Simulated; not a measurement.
The numbers below are computed, except where a source is named.
All-electron atom: Md23+ in [Xe] 4f14 5d10 (the NIST ground configuration). Code: a radial shooting solver on a logarithmic mesh with Libxc functionals. Model: Dirac Kohn-Sham, BLYP, spin-unpolarised, spherical densities, finite nucleus; Fermi nuclear charge, rms radius 5.89 fm (estimated from 0.836 A^(1/3) + 0.57 fm).

Radial electron density D(r) = 4 pi r^2 rho(r):

```
   r/bohr * D(r) (the largest magnitude, 200, reaches the edge; | marks zero)
0.0006575 |     *
0.0007532 |       *
 0.000863 |        *
0.0009966 |          *
 0.001142 |           *
 0.001308 |             *
 0.001511 |                *
 0.001731 |                  *
 0.001983 |                     *
  0.00229 |                        *
 0.002624 |                            *
  0.00303 |                               *
 0.003472 |                                  *
 0.003977 |                                     *
 0.004593 |                                        *
 0.005263 |                                          *
 0.006029 |                                            *
 0.006963 |                                             *
 0.007978 |                                             *
  0.00914 |                                            *
  0.01056 |                                          *
  0.01209 |                                        *
  0.01385 |                                       *
    0.016 |                                      *
  0.01833 |                                       *
    0.021 |                                          *
  0.02426 |                                             *
  0.02779 |                                                 *
  0.03184 |                                                     *
  0.03677 |                                                      *
  0.04212 |                                                     *
  0.04865 |                                                 *
  0.05574 |                                              *
  0.06386 |                                            *
  0.07375 |                                              *
  0.08449 |                                                  *
   0.0968 |                                                     *
   0.1118 |                                                     *
   0.1281 |                                               *
   0.1467 |                                        *
   0.1695 |                                   *
   0.1942 |                                   *
   0.2224 |                                      *
   0.2569 |                                        *
   0.2943 |                                    *
   0.3372 |                            *
   0.3894 |                   *
   0.4461 |              *
   0.5111 |             *
   0.5903 |            *
   0.6763 |          *
    0.781 |      *
   0.8948 |   *
    1.025 | *
    1.184 *
    1.356 *
    1.554 *
    1.795 *
    2.056 *
```

D(r) has 4 maxima, at r = 0.00731, 0.0368, 0.103, 0.251 bohr, and minima at 0.0157, 0.0644, 0.181 bohr, inside which lie 2.13, 10.78, 30.17 electrons.

Run time: the run behind this took 0.16 s of wall time on one thread (processor not recorded).
